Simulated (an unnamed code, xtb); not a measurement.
C6H4ClF: which of two isomers lies lower

Structure a: `C=C1C=C(Cl)/C1=C/F`, a singlet. Structure b: `FC1=CC=C/C1=C/Cl`, a singlet. Both are isolated molecules in the gas phase, relaxed with B3LYP/def2-SVP.

Question: Estimate E(b) − E(a) at the level CCSD(T)/def2-SVP + ΔMP2/def2-TZVPP.

Answer: Calculated at CCSD(T)/def2-SVP + ΔMP2/def2-TZVPP: E(b) − E(a) = −27.4 kcal/mol, so structure b lies lower.

The same difference at several levels:

```csv
level,geometry,E(b) − E(a) (kcal/mol),departure from the last row (kcal/mol),"job, with rough time for the two"
GFN2-xTB,GFN2-xTB,−25.6,+1.8,optimisation
HF/STO-3G,GFN2-xTB,−35.6,−8.2,"single point, 0.6 s"
r2SCAN-D4/def2-SVP,GFN2-xTB,−28.8,−1.5,"single point, 6.2 s"
B3LYP/def2-SVP,B3LYP/def2-SVP,−27.4,0.0,"optimisation, 42 s"
HF/def2-SVP,B3LYP/def2-SVP,−28.2,−0.8,part of the CCSD(T) run
MP2/def2-SVP,B3LYP/def2-SVP,−29.5,−2.2,part of the CCSD(T) run
CCSD(T)/def2-SVP,B3LYP/def2-SVP,−27.9,−0.5,single point
CCSD(T)/def2-SVP + ΔMP2/def2-TZVPP,B3LYP/def2-SVP,−27.4,,"single point, 1.8 min"
```

As drawn, both hold the same kinds of bond in the same numbers. Structure a has a 4-membered ring, b a 5-membered ring.

None of the levels shown reverses the order. The largest departure from CCSD(T)/def2-SVP + ΔMP2/def2-TZVPP is that of HF/STO-3G, 8.2 kcal/mol. The last row adds to CCSD(T) the change of the MP2 difference between the two basis sets, here +0.5 kcal/mol.

With thermal terms from frequencies at re-optimised GFN2-xTB minima (ideal gas, soft modes damped towards free rotors, one conformer each, 298.15 K, 1 atm): on the last row, ΔE + ΔZPE = −26.4, ΔH = −26.8, ΔG = −25.9 kcal/mol.

The correlated steps freeze 12 core orbitals. Codes used: unnamed code, xtb 6.7.1; the last row on 4 threads of Arm Neoverse N1 on a shared host.

Wall times with 12 atoms in the input: unnamed code (10 runs), 0.3 to 40 s each. They ran on 4 threads of Arm Neoverse N1. Each time covers all that its run computed. The machines were shared with other jobs. The unnamed code was a development build.
